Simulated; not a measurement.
The numbers below are computed, except where a source is named.
Species: Ac XLIV. Configuration: [Kr] 4d9 5f1 (not the ground configuration).

Level of theory: scalar-relativistic Kohn-Sham, SCAN, spin-polarised, spherical densities, finite nucleus; open shells are filled with parallel spins first (spin-orbit coupling, left out, can overturn this in heavy ions); meta-GGA in the generalised Kohn-Sham scheme; Fermi nuclear charge, rms radius 5.6697 fm (a radial shooting solver on a logarithmic mesh with Libxc functionals).

Energy parts (hartree):
| part | energy |
|---|---|
| total | -24502.9895 |
| kinetic | 28600.9954 |
| electron-nucleus | -58355.4472 |
| Hartree | 5617.1687 |
| exchange-correlation | -365.7064 |

Orbitals (lengths in bohr, moments of r in powers of bohr):
orbital  occ.  eigenvalue (hartree)      <r>      <r^2>  <1/r>       <r^4>
1s up       1             -4007.234  0.01433  0.0002873  115.7   2.335e-07
1s down     1             -4007.231  0.01433  0.0002873  115.7   2.335e-07
2s up       1             -799.1073  0.06018   0.004307  27.27  0.00003245
2s down     1             -799.0725  0.06018   0.004307  27.27  0.00003245
2p up       3             -682.5989  0.05562   0.003790  23.16  0.00002865
2p down     3             -682.5622  0.05562   0.003790  23.16  0.00002865
3s up       1             -252.2891   0.1542    0.02719  10.16    0.001109
3s down     1             -252.2307   0.1541    0.02718  10.16    0.001109
3p up       3             -219.3564   0.1573    0.02868  8.995    0.001278
3p down     3             -219.2925   0.1573    0.02867  8.996    0.001277
3d up       5             -189.6287   0.1428    0.02375  8.358   0.0009711
3d down     5             -189.5574   0.1427    0.02374  8.359   0.0009702
4s up       1             -108.5285   0.3171     0.1131  4.731     0.01784
4s down     1             -108.3733   0.3172     0.1132  4.729     0.01786
4p up       3             -96.74615   0.3327     0.1253  4.285     0.02218
4p down     3             -96.59266   0.3328     0.1253  4.283     0.02217
4d up       5             -84.97992   0.3336     0.1273  3.975     0.02374
4d down     4             -84.81309   0.3335     0.1272  3.976     0.02369
5f up       1             -43.78879   0.6086     0.4207  2.115      0.2492

The highest occupied level is 5f up at -1191.6 eV. The density falls to 0.001 e/bohr^3 at r = 1.27 bohr. Spin moment in Bohr magnetons: 2.

Empty levels of this run are not shown, since the potential may be unsettled where no density lies.

Cost: the calculation behind this took 0.16 s (wall time) on one thread (processor not recorded).
